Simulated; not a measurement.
Input (B3LYP-D3(BJ)/def2-TZVP):

Input:
```yaml
crystal:
  periodic: [false, false, false]
  atoms:
    - {symbol: Bi, position_ang: [-0.00000000, -0.00000000, -1.09176399]}
    - {symbol: I, position_ang: [0.00000000, 0.00000000, 1.70974360]}
basis:
  gaussian:
    orbitals: def2-TZVP
hamiltonian:
  xc: b3lyp
  dispersion: d3bj
magnetization: {spin_polarized: true, initial_magnetization: 2}
phonons: {temperatures: {t_min: 298.15, t_max: 298.15, t_step: 100}}
```

Output:

```
Functional definition: B3LYP
integrals: 0.03 GiB planned
816 factors; their error is unknown
mean field: 0.43 GiB planned
mean field evaluation 1: about -13946.6314 eV, gradient 5.3e0 eV
mean field evaluation 2: about -13946.1965 eV, gradient 1.0e1 eV
mean field evaluation 4: about -13946.8848 eV, gradient 8.0e-1 eV
mean field evaluation 8: about -13947.1692 eV, gradient 1.1e-1 eV
mean field evaluation 16: about -13947.1694 eV, gradient 7.4e-5 eV
mean field -13947.16935003 eV, -512.5490198828 hartree, gradient 7.4e-5 eV, S^2 2.004150; 0 other end points of the search recorded, 0 dependent functions left out
the calculation of the forces begins
reference -13947.16953181 eV, -512.5490265629 hartree; 25, 23 occupied and 75, 77 virtual orbitals, 816 factors
these checks for a lower state are left out or cut short: stability, starts, cluster_reference, orbital_swaps, neighbouring_geometries, increment
integrals: 0.03 GiB planned
816 factors; their error is unknown
mean field: 0.43 GiB planned
mean field -13947.16935004 eV, -512.5490198831 hartree, gradient 2.1e-6 eV, S^2 2.004150; 0 other end points of the search recorded, 0 dependent functions left out
the calculation of the forces begins
reference -13947.16953182 eV, -512.5490265632 hartree; 25, 23 occupied and 75, 77 virtual orbitals, 816 factors
these checks for a lower state are left out or cut short: stability, starts, cluster_reference, orbital_swaps, neighbouring_geometries, increment
integrals: 0.03 GiB planned
816 factors; their error is unknown
mean field: 0.43 GiB planned
mean field evaluation 32: about -13947.1694 eV, gradient 2.1e-6 eV
mean field -13947.16935004 eV, -512.5490198831 hartree, gradient 2.1e-6 eV, S^2 2.004150; 0 other end points of the search recorded, 0 dependent functions left out
the calculation of the forces begins
reference -13947.16953182 eV, -512.5490265632 hartree; 25, 23 occupied and 75, 77 virtual orbitals, 816 factors
these checks for a lower state are left out or cut short: stability, starts, cluster_reference, orbital_swaps, neighbouring_geometries, increment
integrals: 0.03 GiB planned
816 factors; their error is unknown
mean field: 0.43 GiB planned
mean field -13947.16935004 eV, -512.5490198831 hartree, gradient 2.1e-6 eV, S^2 2.004150; 0 other end points of the search recorded, 0 dependent functions left out
the calculation of the forces begins
reference -13947.16953182 eV, -512.5490265632 hartree; 25, 23 occupied and 75, 77 virtual orbitals, 816 factors
these checks for a lower state are left out or cut short: stability, starts, cluster_reference, orbital_swaps, neighbouring_geometries, increment
integrals: 0.03 GiB planned
816 factors; their error is unknown
mean field: 0.43 GiB planned
mean field -13947.16935004 eV, -512.5490198831 hartree, gradient 2.1e-6 eV, S^2 2.004150; 0 other end points of the search recorded, 0 dependent functions left out
the calculation of the forces begins
reference -13947.16953182 eV, -512.5490265632 hartree; 25, 23 occupied and 75, 77 virtual orbitals, 816 factors
these checks for a lower state are left out or cut short: stability, starts, cluster_reference, orbital_swaps, neighbouring_geometries, increment
integrals: 0.03 GiB planned
816 factors; their error is unknown
mean field: 0.43 GiB planned
mean field -13947.16930535 eV, -512.5490182407 hartree, gradient 2.0e-6 eV, S^2 2.004137; 0 other end points of the search recorded, 0 dependent functions left out
the calculation of the forces begins
reference -13947.16948708 eV, -512.5490249193 hartree; 25, 23 occupied and 75, 77 virtual orbitals, 816 factors
these checks for a lower state are left out or cut short: stability, starts, cluster_reference, orbital_swaps, neighbouring_geometries, increment
integrals: 0.03 GiB planned
816 factors; their error is unknown
mean field: 0.43 GiB planned
mean field evaluation 64: about -13947.1693 eV, gradient 2.2e-6 eV
mean field -13947.16934182 eV, -512.5490195811 hartree, gradient 2.2e-6 eV, S^2 2.004163; 0 other end points of the search recorded, 0 dependent functions left out
the calculation of the forces begins
reference -13947.16952364 eV, -512.5490262627 hartree; 25, 23 occupied and 75, 77 virtual orbitals, 816 factors
these checks for a lower state are left out or cut short: stability, starts, cluster_reference, orbital_swaps, neighbouring_geometries, increment
integrals: 0.03 GiB planned
816 factors; their error is unknown
mean field: 0.43 GiB planned
mean field -13947.16935004 eV, -512.5490198831 hartree, gradient 2.1e-6 eV, S^2 2.004150; 0 other end points of the search recorded, 0 dependent functions left out
the calculation of the forces begins
reference -13947.16953182 eV, -512.5490265632 hartree; 25, 23 occupied and 75, 77 virtual orbitals, 816 factors
these checks for a lower state are left out or cut short: stability, starts, cluster_reference, orbital_swaps, neighbouring_geometries, increment
integrals: 0.03 GiB planned
816 factors; their error is unknown
mean field: 0.43 GiB planned
mean field -13947.16935004 eV, -512.5490198831 hartree, gradient 2.1e-6 eV, S^2 2.004150; 0 other end points of the search recorded, 0 dependent functions left out
the calculation of the forces begins
reference -13947.16953182 eV, -512.5490265632 hartree; 25, 23 occupied and 75, 77 virtual orbitals, 816 factors
these checks for a lower state are left out or cut short: stability, starts, cluster_reference, orbital_swaps, neighbouring_geometries, increment
integrals: 0.03 GiB planned
816 factors; their error is unknown
mean field: 0.43 GiB planned
mean field -13947.16935004 eV, -512.5490198831 hartree, gradient 2.1e-6 eV, S^2 2.004150; 0 other end points of the search recorded, 0 dependent functions left out
the calculation of the forces begins
reference -13947.16953182 eV, -512.5490265632 hartree; 25, 23 occupied and 75, 77 virtual orbitals, 816 factors
these checks for a lower state are left out or cut short: stability, starts, cluster_reference, orbital_swaps, neighbouring_geometries, increment
integrals: 0.03 GiB planned
816 factors; their error is unknown
mean field: 0.43 GiB planned
mean field evaluation 96: about -13947.1694 eV, gradient 2.1e-6 eV
mean field -13947.16935004 eV, -512.5490198831 hartree, gradient 2.1e-6 eV, S^2 2.004150; 0 other end points of the search recorded, 0 dependent functions left out
the calculation of the forces begins
reference -13947.16953182 eV, -512.5490265632 hartree; 25, 23 occupied and 75, 77 virtual orbitals, 816 factors
these checks for a lower state are left out or cut short: stability, starts, cluster_reference, orbital_swaps, neighbouring_geometries, increment
integrals: 0.03 GiB planned
816 factors; their error is unknown
mean field: 0.43 GiB planned
mean field -13947.16934182 eV, -512.5490195811 hartree, gradient 2.2e-6 eV, S^2 2.004163; 0 other end points of the search recorded, 0 dependent functions left out
the calculation of the forces begins
reference -13947.16952364 eV, -512.5490262627 hartree; 25, 23 occupied and 75, 77 virtual orbitals, 816 factors
these checks for a lower state are left out or cut short: stability, starts, cluster_reference, orbital_swaps, neighbouring_geometries, increment
integrals: 0.03 GiB planned
816 factors; their error is unknown
mean field: 0.43 GiB planned
mean field -13947.16930535 eV, -512.5490182407 hartree, gradient 2.0e-6 eV, S^2 2.004137; 0 other end points of the search recorded, 0 dependent functions left out
the calculation of the forces begins
reference -13947.16948708 eV, -512.5490249193 hartree; 25, 23 occupied and 75, 77 virtual orbitals, 816 factors
Total energy: -13947.28571712 eV, -512.5532962944 hartree
Atom 0 at    -0.000000    -0.000000    -1.091764 Å, force     0.000000     0.000000     0.000590 eV/Å
Atom 1 at     0.000000     0.000000     1.709744 Å, force    -0.000000    -0.000000    -0.000590 eV/Å
Dipole moment:    -0.000000     0.000000    -0.480499 e Å
Vibrations: 170.81 cm⁻¹, zero-point energy 0.010589 eV
```
